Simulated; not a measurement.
A set of 12 reactions (isomerisation), with CCSD(T)/CBS values in kJ/mol:

```json
{"reaction": "`O[Si]1([SeH])CN1` → `N[SiH]1OC[Se]1`", "ΔE": "-87.3"}
{"reaction": "`CCB(F)S` → `BCSCF`", "ΔE": "361.8"}
{"reaction": "`CO[SiH2]O[SiH](O)O` → `CO[SiH](O)O[SiH2]O`", "ΔE": "0.4"}
{"reaction": "`F[C@H]1C[Si@@H]1Cl` → `F[C@H]1[SiH2][C@@H]1Cl`", "ΔE": "162.5"}
{"reaction": "`C#CC(O)S` → `C=CSC=O`", "ΔE": "-127.5"}
{"reaction": "`C#CCBCC` → `C=CCC1BC1`", "ΔE": "46.6"}
{"reaction": "`CC(C)Cl` → `CCCCl`", "ΔE": "11.7"}
{"reaction": "`FCO[SiH3]` → `C[SiH](O)F`", "ΔE": "-315.6"}
{"reaction": "`B[SiH2]N=C` → `BN1C[SiH2]1`", "ΔE": "-115.3"}
{"reaction": "`C1N[SiH2][Se]1` → `N[SiH2]C=[Se]`", "ΔE": "58.3"}
{"reaction": "`C=N/C(O)=C/F` → `N=C(O)C=CF`", "ΔE": "-92.2"}
{"reaction": "`C=C(F)N[SiH3]` → `C[SiH2]/N=C/F`", "ΔE": "-59.0"}
```

Isolated molecules relaxed with PBE0-D4/def2-TZVP; ΔE leaves out vibrations. CCSD(T)/CBS adds triple-zeta CCSD(T) − MP2 to the extrapolated MP2 energy (def2 sets, frozen cores). Double bonds are as drawn, so ΔE can hold a change between cis and trans. DFT in def2-TZVPP. For Se outer-core shells are correlated without core-valence functions, which leaves a few kJ/mol of doubt a bond. Scalar relativity is left out up to krypton. One conformer a species, not always the lowest.

(1) Give the mean, mean absolute and largest difference (level minus CCSD(T)/CBS, kJ/mol) for: PBE-D4, r2SCAN-D4, PBE0-D4, PBE, r2SCAN, PBE0, HF/def2-TZVPP, MP2/def2-TZVPP, SCS-MP2/def2-TZVPP, CCSD/def2-TZVPP, MP2/def2-QZVPP, SCS-MP2/def2-QZVPP, MP2/CBS(def2), CCSD/CBS(def2). (An estimate is asked.)

The largest T1 diagnostic in the set is 0.016, for `C=CSC=O` (customary mark 0.02).

CCSD(T)/CBS is a level of theory with its own doubt, and the functionals carry their triple-zeta basis error, so these figures describe this set and don't rank the functionals.

Answers

(1) The calculation gave: 
| level | mean | mean absolute | largest |
| --- | --- | --- | --- |
| PBE-D4 | -2.5 | 10.0 | -32.5 |
| r2SCAN-D4 | -2.0 | 6.8 | -30.3 |
| PBE0-D4 | -1.0 | 8.7 | 23.4 |
| PBE | -2.3 | 10.0 | -32.5 |
| r2SCAN | -2.0 | 6.7 | -30.3 |
| PBE0 | -0.9 | 8.6 | 22.7 |
| HF/def2-TZVPP | 4.6 | 8.5 | 33.2 |
| MP2/def2-TZVPP | 0.2 | 5.3 | -14.1 |
| SCS-MP2/def2-TZVPP | 1.1 | 2.7 | 8.0 |
| CCSD/def2-TZVPP | 2.0 | 2.6 | 8.5 |
| MP2/def2-QZVPP | -0.4 | 5.7 | -16.4 |
| SCS-MP2/def2-QZVPP | 0.5 | 2.3 | 7.6 |
| MP2/CBS(def2) | -0.7 | 6.1 | -17.6 |
| CCSD/CBS(def2) | 1.2 | 1.6 | 5.2 |

Wall times of runs on species here (9 to 15 atoms): PBE-D4/def2-TZVPP single point (24 runs), 1.3 to 16 s each on 2 to 4 threads, plus one NVIDIA H100 GPU for 2 of the runs; r2SCAN-D4/def2-TZVPP single point (24 runs), 2 to 16 s each on 2 to 4 threads, plus one NVIDIA H100 GPU for 2 of the runs; PBE0-D4/def2-TZVP relaxation (24 runs), 12 s to 3.4 min each on 2 to 4 threads, plus one NVIDIA H100 GPU for 2 of the runs; PBE0-D4/def2-TZVP vibrational analysis (12 runs), 99 s to 3.4 min each on 2 to 4 threads. They ran on various AMD EPYC, Arm Neoverse and Intel Xeon processors (where recorded). Some hosts and some GPUs were shared, so the times are rough. The program was a development build.
